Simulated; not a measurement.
A CCSD(T) single point on `[OH][AlH][CH2][SeH]`.

```yaml
crystal:
  periodic: [false, false, false]
  atoms:
    - {symbol: O, position_ang: [-0.864320, 0.627901, -1.914569]}
    - {symbol: Al, position_ang: [-0.152053, 0.761302, -0.375206]}
    - {symbol: C, position_ang: [0.967396, -0.731111, 0.156078]}
    - {symbol: Se, position_ang: [-0.572425, -1.370622, 1.262156]}
    - {symbol: H, position_ang: [-1.546317, 1.221791, -2.221742]}
    - {symbol: H, position_ang: [-0.324151, 2.048330, 0.529929]}
    - {symbol: H, position_ang: [1.091542, -1.511302, -0.595714]}
    - {symbol: H, position_ang: [1.851466, -0.680537, 0.785183]}
    - {symbol: H, position_ang: [-0.362641, -0.411854, 2.356787]}
basis:
  gaussian: {orbitals: def2-SVP}
correlation: {method: ccsd_t}
```

```sh
$ dft run in.yaml --threads 4 --pin off --events-out ev --progress --plain
```

Log, shortened:

```
Functional definition: HF
1001 factors; integrals over basis functions are off by at most 1.2e-3 eV
mean field evaluation 1: about -75017.8373 eV, gradient 4.0e1 eV
mean field evaluation 2: about -75017.8750 eV, gradient 4.0e1 eV
mean field evaluation 4: about -75021.4396 eV, gradient 2.9e0 eV
mean field evaluation 8: about -75021.4797 eV, gradient 2.5e-4 eV
mean field -75021.47965468 eV, -2756.9885259243 hartree, gradient 6.7e-6 eV, S^2 0.000000; 0 other end points of the search recorded, 0 dependent functions left out
16 core orbitals not correlated: weight in the atoms' cores, before any rotation towards them, 1.000 or more for the frozen orbitals, at most 0.000 for the correlated occupied ones
reference -75021.47965468 eV, -2756.9885259243 hartree; 17, 17 occupied and 70, 70 virtual orbitals, 1001 factors
second order -17.28601267 eV of doubles, -0.00000000 eV of singles
cycle   1  -17.61484077 eV  change   -3.3e-1 eV  update   9.4e-2
cycle   2  -18.07357315 eV  change   -4.6e-1 eV  update   2.8e-2
cycle   3  -18.16836057 eV  change   -9.5e-2 eV  update   1.5e-2
cycle   4  -18.16053039 eV  change    7.8e-3 eV  update   3.5e-3
cycle   5  -18.16068427 eV  change   -1.5e-4 eV  update   1.5e-3
cycle   6  -18.16078478 eV  change   -1.0e-4 eV  update   4.2e-4
cycle   7  -18.16051182 eV  change    2.7e-4 eV  update   1.5e-4
cycle   8  -18.16050850 eV  change    3.3e-6 eV  update   4.6e-5
cycle   9  -18.16052089 eV  change   -1.2e-5 eV  update   1.7e-5
perturbative correction -0.47352054 eV, -0.0174015590 hartree
Total energy: -75040.11369612 eV, -2757.6733143165 hartree
```

Hardware: 4 threads of a server CPU on a shared host. Wall time 4.6 s, peak host memory 0.43 GiB.

Correlation energy per correlated electron: -0.548 eV. T1 diagnostic: 0.0107.
